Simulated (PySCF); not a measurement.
C3H6OSi, SMILES O=C1CC[SiH2]1. Atoms are numbered in the order given.

```xyz
11

O      1.9478     0.1265     0.8898
C      0.8352    -0.0037     0.4409
C     -0.2615    -1.0268     0.8352
C     -1.4086    -0.6420    -0.1474
Si    -0.3778     0.7814    -0.9250
H      0.1217    -2.0644     0.7174
H     -0.5194    -0.9091     1.9109
H     -2.3380    -0.3168     0.3588
H     -1.6751    -1.4511    -0.8547
H     -0.8752     2.1865    -0.6957
H      0.0026     0.6386    -2.3773
```
Charge 0, spin multiplicity 1.

Geometry: PBE-D3(BJ)/def2-SVP. A frequency run showed that this geometry is not a minimum. This is a generated structure with no PubChem entry under its InChIKey; it may be hypothetical.

All values below come from B3LYP/def2-TZVP (PySCF).

Atomic charges (e):

```tsv
atom	Löwdin	meta-Löwdin
O1	0.13	-0.36
C2	-0.37	0.20
C3	-0.24	-0.25
C4	-0.37	-0.44
Si5	0.37	0.52
H6	0.15	0.13
H7	0.15	0.13
H8	0.13	0.12
H9	0.13	0.12
H10	-0.03	-0.08
H11	-0.03	-0.08
```

**Question.** Give the Mayer and Wiberg (Löwdin basis) orders of the bonds. (An estimate is asked for; the answer gives what the named calculation found.)

**Answer.** 
```json
[
 {"bond": "O1–C2", "Mayer": "2.08", "Wiberg": "2.78"},
 {"bond": "C2–C3", "Mayer": "0.83", "Wiberg": "1.18"},
 {"bond": "C3–C4", "Mayer": "0.96", "Wiberg": "1.20"},
 {"bond": "C2–Si5", "Mayer": "0.92", "Wiberg": "0.98"},
 {"bond": "C4–Si5", "Mayer": "0.98", "Wiberg": "1.10"},
 {"bond": "C3–H6", "Mayer": "0.93", "Wiberg": "0.85"},
 {"bond": "C3–H7", "Mayer": "0.93", "Wiberg": "0.84"},
 {"bond": "C4–H8", "Mayer": "0.95", "Wiberg": "0.88"},
 {"bond": "C4–H9", "Mayer": "0.95", "Wiberg": "0.87"},
 {"bond": "Si5–H10", "Mayer": "0.93", "Wiberg": "0.94"},
 {"bond": "Si5–H11", "Mayer": "0.93", "Wiberg": "0.94"}
]
```
